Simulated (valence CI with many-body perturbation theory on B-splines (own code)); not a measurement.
# Mt²⁷⁺: calculated level list

Calculated by valence CI with perturbative core correlation (CI+MBPT): four valence electrons over a frozen Dirac-Fock core [Xe] 4f14 5d10, a basis of 7 s, 7 p, 7 d, 7 f, 4 g, 2 h functions for each j, with the one-electron correlation potential Σ1 (screened to all orders), the two-electron term Σ2, the three-electron term Σ3, Breit, model QED; selected single and double excitations, second order for the rest, scaled by the run's own slope (own B-spline code, finite nucleus).

No measured spectrum was set against this ion. As an estimate, large intervals hold to a few tenths of a per cent, small ones and those within an open d or f shell to about a per cent. The start configuration was taken from a lighter ion of the sequence.

Levels 46 to 90 of 193, with energies above the lowest level, (5f5/2^3 6s) J=4. "Leading %" is the weight of the configuration and term that name the level; weights of strongly mixed levels are sums over their largest components and can fall short. In the jj column 3d3/2^4 stands for four electrons in 3d with j = 3/2. Lifetimes count E1, E2, E3, M1 and M2 decay at the calculated energies, and are blank where another channel may lead or the interval is too uncertain; long ones can be off by a factor of two.

| No. | Configuration | Term | J | E (eV) | Leading % | Lifetime | Leading jj | Second component |
| --- | --- | --- | --- | --- | --- | --- | --- | --- |
| 46 | 5f3 6s | 3H° | 5 | 12.287 | 31 | 46.0 μs | 5f5/2^2 5f7/2 6s (85 %) | 23 % 5f3 6s 5G° |
| 47 | 5f4 | 3F | 4 | 12.378 | 19 | 33.7 μs | 5f5/2^3 5f7/2 (60 %) | 14 % 5f2 6s2 1G |
| 48 | 5f2 6s2 | 3F | 3 | 12.413 | 89 | 77.2 μs | 5f5/2 5f7/2 6s^2 (89 %) |  |
| 49 | 5f3 6s | 3G° | 3 | 12.745 | 49 | 41.9 μs | 5f5/2^2 5f7/2 6s (97 %) | 24 % 5f3 6s 5D° |
| 50 | 5f4 | 5D | 1 | 12.998 | 59 | 74.2 μs | 5f5/2^3 5f7/2 (89 %) | 33 % 5f4 3P |
| 51 | 5f4 | 5I | 6 | 13.151 | 50 | 130 μs | 5f5/2^2 5f7/2^2 (86 %) | 34 % 5f4 3K |
| 52 | 5f3 6s | 3D° | 1 | 13.353 | 62 | 4.49 μs | 5f5/2^2 5f7/2 6s (91 %) | 24 % 5f3 6s 3P° |
| 53 | 5f3 6s | 3I° | 5 | 13.420 | 33 | 73.4 μs | 5f5/2^2 5f7/2 6s (82 %) | 26 % 5f3 6s 1H° |
| 54 | 5f3 6s | 1D° | 2 | 13.432 | 33 | 13.5 μs | 5f5/2^2 5f7/2 6s (82 %) | 30 % 5f3 6s 3D° |
| 55 | 5f2 6s2 | 1I | 6 | 13.753 | 25 | 33.6 μs | 5f5/2^3 5f7/2 (45 %) | 21 % 5f2 6s2 3H |
| 56 | 5f3 6s | 3H° | 4 | 14.101 | 44 | 26.1 μs | 5f5/2^2 5f7/2 6s (88 %) | 28 % 5f3 6s 3G° |
| 57 | 5f4 | 5I | 7 | 14.228 | 52 | 269 μs | 5f5/2^2 5f7/2^2 (85 %) | 37 % 5f4 3L |
| 58 | 5f4 | 5G | 4 | 14.235 | 26 | 30.8 μs | 5f5/2^3 5f7/2 (54 %) | 13 % 5f4 3F |
| 59 | 5f3 6s | 5I° | 7 | 14.296 | 43 | 146 μs | 5f5/2 5f7/2^2 6s (78 %) | 26 % 5f3 6s 3K° |
| 60 | 5f2 6s2 | 3P | 2 | 14.307 | 23 | 14.6 μs | 5f5/2 5f7/2 6s^2 (45 %) | 17 % 5f4 5D |
| 61 | 5f4 | 3M | 8 | 14.882 | 39 | 281 μs | 5f5/2^2 5f7/2^2 (90 %) | 34 % 5f4 5I |
| 62 | 5f4 | 5G | 5 | 15.051 | 35 | 48.6 μs | 5f5/2^3 5f7/2 (50 %) | 24 % 5f4 3G |
| 63 | 5f3 6s | 3I° | 6 | 15.084 | 41 | 112 μs | 5f5/2 5f7/2^2 6s (90 %) | 24 % 5f3 6s 3K° |
| 64 | 5f4 | 3H | 4 | 15.092 | 29 | 35.8 μs | 5f5/2^2 5f7/2^2 (93 %) | 22 % 5f4 5G |
| 65 | 5f4 | 5D | 3 | 15.304 | 25 | 23.0 μs | 5f5/2^3 5f7/2 (48 %) | 19 % 5f4 5G |
| 66 | 5f4 | 5F | 2 | 15.366 | 48 | 35.9 μs | 5f5/2^2 5f7/2^2 (83 %) | 26 % 5f4 1D |
| 67 | 5f4 | 3I | 5 | 15.467 | 25 | 53.2 μs | 5f5/2^2 5f7/2^2 (82 %) | 19 % 5f4 5F |
| 68 | 5f4 | 3G | 3 | 15.600 | 43 | 17.0 μs | 5f5/2^2 5f7/2^2 (88 %) | 26 % 5f4 5F |
| 69 | 5f3 6s | 3H° | 5 | 15.661 | 42 | 39.9 μs | 5f5/2 5f7/2^2 6s (93 %) | 26 % 5f3 6s 5F° |
| 70 | 5f2 6s2 | 1I | 6 | 15.751 | 27 | 51.8 μs | 5f5/2 5f7/2 6s^2 (44 %) | 25 % 5f2 6s2 3H |
| 71 | 5f2 6s2 | 3P | 2 | 15.794 | 17 | 11.1 μs | 5f5/2^2 5f7/2^2 (48 %) | 16 % 5f4 3F |
| 72 | 5f3 6s | 5F° | 4 | 15.859 | 35 | 46.8 μs | 5f5/2 5f7/2^2 6s (85 %) | 20 % 5f3 6s 1G° |
| 73 | 5f3 6s | 5I° | 8 | 15.965 | 49 | 54.6 μs | 5f5/2 5f7/2^2 6s (68 %) | 37 % 5f3 6s 3L° |
| 74 | 5f4 | 3P | 1 | 16.050 | 62 | 14.1 μs | 5f5/2^2 5f7/2^2 (96 %) | 23 % 5f4 5F |
| 75 | 5f4 | 5D | 2 | 16.480 | 23 | 30.5 μs | 5f5/2^2 5f7/2^2 (67 %) | 21 % 5f4 1D |
| 76 | 5f2 6s2 | 3P | 1 | 16.543 | 89 | 5.24 μs | 5f5/2 5f7/2 6s^2 (89 %) | 10 % 5f4 5D |
| 77 | 5f3 6s | 3H° | 6 | 16.547 | 48 | 40.4 μs | 5f5/2 5f7/2^2 6s (93 %) | 29 % 5f3 6s 3I° |
| 78 | 5f4 | 3M | 9 | 16.608 | 72 | 414 μs | 5f5/2^2 5f7/2^2 (100 %) | 28 % 5f4 3L |
| 79 | 5f3 6s | 5D° | 4 | 16.628 | 56 | 72.7 μs | 5f5/2 5f7/2^2 6s (57 %) | 18 % 5f3 6s 3F° |
| 80 | 5f3 6s | 3D° | 2 | 16.635 | 33 | 32.4 μs | 5f5/2 5f7/2^2 6s (88 %) | 27 % 5f3 6s 5S° |
| 81 | 5f4 | 3F | 4 | 16.729 | 47 | 59.9 μs | 5f5/2^2 5f7/2^2 (92 %) | 14 % 5f4 5F |
| 82 | 5f4 | 3L | 8 | 16.751 | 63 | 170 μs | 5f5/2^2 5f7/2^2 (97 %) | 32 % 5f4 1L |
| 83 | 5f3 6s | 3D° | 3 | 16.754 | 29 | 16.5 μs | 5f5/2 5f7/2^2 6s (94 %) | 24 % 5f3 6s 3G° |
| 84 | 5f4 | 3P | 0 | 16.976 | 90 | 45.3 μs | 5f5/2^2 5f7/2^2 (98 %) | 10 % 5f4 5D |
| 85 | 5f4 | 3H | 5 | 17.035 | 47 | 16.3 μs | 5f5/2^2 5f7/2^2 (86 %) | 18 % 5f4 3I |
| 86 | 5f4 | 3F | 2 | 17.194 | 40 | 4.43 μs | 5f5/2^2 5f7/2^2 (94 %) | 26 % 5f4 5G |
| 87 | 5f3 6s | 3G° | 4 | 17.242 | 36 | 9.87 μs | 5f5/2 5f7/2^2 6s (86 %) | 24 % 5f3 6s 3H° |
| 88 | 5f4 | 3I | 6 | 17.280 | 53 | 35.6 μs | 5f5/2^2 5f7/2^2 (94 %) | 28 % 5f4 3H |
| 89 | 5f3 6s | 1H° | 5 | 17.341 | 33 | 20.8 μs | 5f5/2 5f7/2^2 6s (91 %) | 26 % 5f3 6s 3H° |
| 90 | 5f3 6s | 3I° | 7 | 17.496 | 48 | 38.6 μs | 5f5/2 5f7/2^2 6s (94 %) | 37 % 5f3 6s 3L° |

Where two levels of one J and parity lie close, their mixing, g and order are uncertain.

The run behind this needed 4.1 min of wall time on one thread of Intel Xeon at 2.3 GHz. The host was shared, so the time is rough.
